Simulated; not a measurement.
Consider the formal exchange of groups at a C–S bond: `CSB(C)Br` + `[SH][SbH2]` → `[CH3][SbH][SH]` + `CB(S)Br`.

Gas-phase electronic energies from the program, PBE0-D4/def2-TZVP geometries. CBS: MP2 limit from def2 TZ/QZ plus the TZ coupled-cluster correction, frozen cores. Functionals use def2-TZVPP. def2 core potentials past Kr. For Br, Sb outer-core shells are correlated without core-valence functions, which leaves a few kJ/mol of doubt a bond. Scalar relativity is left out up to krypton. One conformer a species, not always the lowest.

```json
{"species": "`CSB(C)Br`", "PBE energy (Eh)": "-3076.43741"}
{"species": "`[SH][SbH2]`", "PBE energy (Eh)": "-640.08693"}
{"species": "`[CH3][SbH][SH]`", "PBE energy (Eh)": "-679.36619"}
{"species": "`CB(S)Br`", "PBE energy (Eh)": "-3037.16611"}
```

**Question.** Work out ΔE.

**Answer.** ΔE = (-679.36619) + (-3037.16611) − (-3076.43741) − (-640.08693) = -0.00796 Eh = -5.0 kcal/mol. CCSD(T)/CBS gives -6.5 kcal/mol.

Largest T1 diagnostic among the species: 0.013.

Wall-clock times of runs on species here: PBE0-D4/def2-TZVP vibrational analysis (3 runs), 34 s to 2.2 min each. They ran on 2 threads of AMD EPYC 7R13 or Arm Neoverse V1, plus one NVIDIA H100 GPU for one of the runs. Shared hosts and GPUs; development build.
